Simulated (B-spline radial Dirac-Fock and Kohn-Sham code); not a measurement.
## Core and valence levels of Rf⁹⁹⁺

System: Rf⁹⁹⁺, [He] 2s2 2p1 (predicted ground configuration); nuclear rms radius 5.9532 fm (A = 267).

Calculated with an atomic code on a B-spline grid, using Dirac-Fock (average of configuration) total-energy differences with a finite nucleus, the Breit interaction including its frequency dependence, and self-energy and vacuum-polarisation corrections. The model has no electron correlation. Energies are counted from the vacuum level.

All terms are in eV, carry their sign (relaxation lowers the binding energy) and add up to the binding energy; ⟨r⟩ is the mean radius of the orbital in the initial state.

```tsv
subshell	−ε (Koopmans)	relaxation	Breit	self-energy	vacuum polarisation	binding energy	⟨r⟩ (bohr)
1s	172844.2	-12.73	-585.71	-582.87	177.36	171840.3	0.011
2s	43915.4	-1.07	-72.98	-111.86	33.50	43763.0	0.045
2p	38375.5	-0.95	-62.52	-15.87	2.09	38298.3	0.046
```

For the deepest level, K (1s), the Breit terms make up -0.341 % of the binding energy, QED -0.236 % and orbital relaxation -0.007 %.

Going to the tabulated ground configuration of the next ion removes an electron from L2,3 (2p), computed at 38298.3 eV. NIST lists 43400 ± 500 eV as the ionisation energy of this species (theoretical), +5101.74 eV from the computed value. Where a p, d or f shell is open in either ion the computed value averages over both j values and all terms, while the table refers to the lowest levels; that difference holds spin-orbit splitting (largest in heavy or highly charged ions), term energies where several electrons share open shells, and correlation, and it can reach 10 % or more.
